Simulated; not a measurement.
The Ga1–F4 bond of FGaH4O (SMILES O.[F][GaH2]) is stretched (multiplicity 1, the rest rigid).
Geometry at rest (charge 0, multiplicity 1):
```xyz
7

Ga     0.35456    -0.41926    -0.04570
H      0.62778    -1.19265     1.27827
H      1.26664    -0.18702    -1.29555
F     -1.41405    -0.28321    -0.43271
O      0.03842     1.62799     0.61154
H     -0.90847     1.59972     0.38588
H      0.44161     2.30195     0.05002
```

Correlated levels freeze the cores. Filled d and f shells under p-block atoms count as core.

Programs: an electronic-structure code. Values without a source in brackets are computed.

Energies above the point at 1.816 Å (the B3LYP-D3(BJ) bond length), FIC-MRCISD+Q on CASSCF(6,4)/cc-pVDZ (kcal/mol): 11.96 at 1.634 Å; 6.40 at 1.997 Å; 134.28 at 5.810 Å.

Problem. Take the last value as the depth D of a Morse curve D(1 − e^(−a(R − R₀)))², fit a and R₀ to the two near points, and test it at 2.451 and 3.177 Å.

Solution. 
With D = 134.3, both near points (counted from the curve's value at 1.816 Å) are met by a = 1.40 Å⁻¹ and R₀ = 1.821 Å, so k = 2Da² = 526 kcal/(mol Å²). The curve then gives 46.2 and 97.1 kcal/mol; the level itself gives 43.2 and 96.9, so Morse is off by 3.0 and 0.1.

Doubts at one or more of the structures used: active orbitals that take no part (FIC-MRCISD+Q on CASSCF(6,4)/cc-pVDZ).
